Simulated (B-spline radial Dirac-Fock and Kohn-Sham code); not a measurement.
# Rn⁵⁺: input and output of one calculation

ΔSCF core binding energies without Breit or QED terms, calculated with a radial B-spline solver. Keys: rel is the Hamiltonian (dirac, or spin-free x2c and nr, where L3 and M5 stand for the whole 2p and 3d shells), method is hf or an exchange,correlation pair (spin-unpolarised, also for the hole states), nuc the nuclear model, radius_factor scales its radius, rmax is the box in bohr, h the logarithmic mesh step, order the B-spline order, points the quadrature points per cell, c_factor scales the speed of light, and damp, ndamp, maxit and tol steer the iteration. The run stops when the commutator error falls below 10·tol·max(1, Z/10), or the numerical noise floor, and the energy has settled to about 1e-8 Ha; the virial ratio is −V/T.

Input (task.json):

```json
{"items": [{"Z": 86, "q": 5, "cfg": [[1, 0, 2], [2, 0, 2], [2, 1, 6], [3, 0, 2], [3, 1, 6], [3, 2, 10], [4, 0, 2], [4, 1, 6], [4, 2, 10], [4, 3, 14], [5, 0, 2], [5, 1, 6], [5, 2, 10], [6, 0, 2], [6, 1, 1]], "A": 222, "rrms": 5.6915, "do": "settings", "holes": ["K", "L3", "M5"],
  "settings": [{"rel": "dirac", "method": "hf", "nuc": "fermi", "radius_factor": 1.0, "rmax": 45.0, "h": 0.3, "order": 4, "points": 10, "c_factor": 1.0, "maxit": 99, "damp": 0.5, "ndamp": 3, "tol": 1e-08}]}]}
```

Command: `python xray2_run.py task.json out`

Ground-state iterations:

```
iter   energy (Ha)        error
   1   -23590.49528361  2.61e+00
   2   -23595.66466756  2.64e-01
   3   -23596.18979024  8.59e-02
   4   -23596.23568458  3.07e-02
   5   -23596.24316021  7.18e-03
   6   -23596.24361812  1.45e-03
   7   -23596.24363804  4.54e-04
   8   -23596.24364018  6.91e-05
   9   -23596.24364021  2.55e-06
  10   -23596.24364021  2.69e-07
```

The ground state converged in 10 iterations, with total energy -23596.24364 Ha, virial ratio 1.84454 and highest orbital energy -58.78 eV. ΔSCF binding energies: K (1s) 99041.0 eV, L3 (2p3/2) 14724.4 eV, M5 (3d5/2) 2957.4 eV.

**Question.** One setting is unsound. Which, and why?

**Answer.** order is too low for an accurate radial basis. With the default settings (Dirac Hartree-Fock): The ground state converged in 10 iterations, with total energy -23596.40838 Ha, virial ratio 1.84454 and highest orbital energy -58.79 eV. ΔSCF binding energies: K (1s) 99041.0 eV, L3 (2p3/2) 14724.2 eV, M5 (3d5/2) 2957.3 eV.
